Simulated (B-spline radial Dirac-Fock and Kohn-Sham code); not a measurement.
Calculated with a B-spline atomic structure program, using Dirac-Fock energy differences between relaxed states, corrected for Breit and QED terms. Free atoms and ions in their tabulated ground configurations, energies from the vacuum level.

**Question.** Order these levels by binding energy, lowest first.
A. Kr⁶⁺ 2p3/2
B. No⁴⁺ 4d5/2
C. Lu⁺ 3s
D. Cm⁴⁺ 4p1/2
E. Pt³⁺ 3d5/2
F. Gd⁷⁺ 3p3/2

**Answer.** B (1133.6 eV), D (1562.0 eV), F (1667.0 eV), A (1779.0 eV), E (2169.3 eV), C (2516.3 eV).

**Question.** Order these levels by binding energy, lowest first.
A. Fr⁷⁺ 4f5/2
B. Dy⁺ 4d5/2
C. Lr³⁺ 5d3/2
D. No⁶⁺ 5d5/2
E. Gd²⁺ 4p1/2
F. Nd⁵⁺ 4d3/2

**Answer.** B (170.3 eV), F (199.3 eV), C (211.7 eV), D (248.6 eV), E (338.3 eV), A (351.8 eV).
